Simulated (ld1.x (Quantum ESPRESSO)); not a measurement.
**BP86 TM dataset for tungsten (W), scalar-relativistic all-electron reference.**

ld1.x (Quantum ESPRESSO) 7.5 input, shortened:

```
&input
   title='W', zed=74., rel=1, dft='BP', iswitch=3,
   config='[Xe] 4f14 5d4.5 6s1.5 6p0'
 /
 &inputp
   pseudotype=2, tm=.true., lloc=0,
   nlcc=.true., new_core_ps=.true., rcore=0.50
 /
4
5P  2  1   6.00   0.00  1.55  1.55  0.0
5D  3  2   4.50   0.00  2.70  2.70  0.0
4F  4  3  14.00   0.00  0.65  0.65  0.0
5S  1  0   2.00   0.00  1.80  1.80  0.0
 &test
   configts(1)='4f14 5s2 5p6 5d4.5 6s1.5 6p0'
 /
```

Occupied shells without a wave of their own: 6s. They enter only through the test configuration that unscreens the potential, and ld1.x also counts them in the model core charge.

All-electron outer shells of the reference configuration (BP86, scalar-relativistic, ld1.x):

| shell | level (eV) | outermost node (bohr) | outermost maximum (bohr) |
| --- | --- | --- | --- |
| 4p | -422.80 | 0.24 | 0.44 |
| 4d | -237.52 | 0.22 | 0.45 |
| 5s | -78.21 | 0.53 | 0.96 |
| 5p | -42.39 | 0.57 | 1.09 |
| 4f | -32.31 | – | 0.43 |
| 6s | -5.58 | 1.28 | 2.67 |
| 5d | -4.01 | 0.63 | 1.50 |
| 6p | -1.33 | 1.54 | 3.79 |

Q: Does the generator finish with these settings?

A: No. ld1.x (Quantum ESPRESSO) 7.5 stopped with "run_pseudo: Errors in PS-KS equation": the pseudo-atom solver did not find the valence states with the expected number of nodes, which is the usual sign of a ghost state. Before that it printed "Warning: n=4, l=3 expected 0 nodes, found 1".

Time and hardware: the run behind this lasted 1.3 s of wall time on one thread (processor not recorded).
